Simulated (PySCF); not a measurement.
OSn, charge +1, doublet, at a GFN2-xTB geometry (such geometries of metal compounds can be far from the true shape) (a state made from the parent by changing its charge; the spin is typed, not shown lowest) (all electrons, no relativity).

Here is a job for PySCF.
```python
from pyscf import gto, scf, dft

mol = gto.Mole()
mol.atom = '''
    Sn   -0.00000000   -0.00000000   -0.26509703
    O     0.00000000    0.00000000    1.65685642
'''
mol.basis = 'sto-3g'
mol.charge = 1
mol.spin = 1
mol.verbose = 4
mol.build()

mf = dft.UKS(mol)
mf.xc = 'blyp'
mf.kernel()
```

**Question.** Predict the Mulliken (on the basis functions themselves) charges in atom order from BLYP/STO-3G (PySCF).

**Answer.** Sn1 1.08, O2 -0.08

**Question.** What is the computed number of basis functions (BLYP/STO-3G)?

**Answer.** 32

**Question.** What is the computed total energy (BLYP/STO-3G)?

**Answer.** -6039.070470 Ha

These values belong to the state on which the SCF converged, which isn't shown to be the lowest.
